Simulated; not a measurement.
Two structures of CH$_{8}$AlNO, closed shell, reached by relaxing down either side of one saddle point (PBE0-D4/def2-TZVP). Energies are electronic, without zero-point energy. Basis: def2-TZVPP and def2-QZVPP; cores frozen in the correlated methods. Extrapolation: Hartree–Fock as exp(−7.88 √X), correlation as X^−2.97. First:

Al1  (-0.108, -0.689, 0.118)
H2  (0.798, -2.007, 0.271)
C3  (-0.396, 0.026, -1.692)
O4  (-1.363, -0.468, 1.304)
H5  (1.883, 0.388, 1.440)
N6  (1.018, 0.745, 1.050)
H7  (0.539, 0.108, -2.258)
H8  (-0.868, 1.015, -1.686)
H9  (-1.052, -0.627, -2.277)
H10  (-2.090, -1.073, 1.430)
H11  (1.230, 1.559, 0.484)
H12  (0.409, 1.025, 1.816)
(Å)

Second:

Al1  (-0.391, 0.264, 0.325)
H2  (1.240, -2.082, 0.330)
C3  (-0.447, 0.097, -1.614)
O4  (-1.488, -0.521, 1.364)
H5  (1.618, -1.514, 0.640)
N6  (0.770, 1.319, 1.138)
H7  (0.475, 0.457, -2.078)
H8  (-1.273, 0.675, -2.041)
H9  (-0.590, -0.942, -1.927)
H10  (-2.174, -1.110, 1.057)
H11  (1.458, 1.887, 0.673)
H12  (0.803, 1.470, 2.133)
(Å)

Problem. Which bonds change from the first to the second?

Solution. CH₅AlO ([CH3][AlH][OH]) + NH₃ → CH₆AlNO ([CH3][Al]([NH2])[OH]) + H₂; bonds formed: H2–H5; dative contacts that become bonds: Al1–N6; bonds broken: Al1–H2, H5–N6.

Problem. Give the saddle point's structure and its height above each. (To be estimated.)

Solution. The calculation gives: 1.343 eV above the first and 0.993 eV above the second (CCSD(T) at an estimated basis limit (MP2 extrapolated from triple and quadruple zeta, plus CCSD(T) − MP2 in triple zeta)).
```xyz
12
angstrom
Al -0.2505 -0.2172 0.2245
H 1.1583 -1.3387 0.5215
C -0.4651 0.0065 -1.6968
O -1.4888 -0.6128 1.3289
H 1.4095 -0.4237 0.8965
N 1.0044 0.8785 1.1187
H 0.4944 0.1828 -2.1928
H -1.1147 0.8577 -1.9264
H -0.9121 -0.8755 -2.1653
H -2.2390 -1.1652 1.1235
H 1.5329 1.6134 0.6702
H 0.8706 1.0944 2.0976
```

The T1 diagnostic stays at or below 0.012.

The step is the kind of exchange with an N–H group that builds nitride films in atomic layer and chemical vapour deposition.

Labels in which every atom is bracketed show which atoms are joined, not bond orders.

For scale, one of the runs: CCSD(T)/def2-TZVPP, 247 basis functions, launched by `dft run in.yaml --threads 4 --pin off --events-out ev --progress --plain --max-ram 9574MiB`. Time: 34 s of wall clock on 4 CPU threads of an AMD EPYC 9R45; the host was shared. Peak host memory: 5.1 GiB.
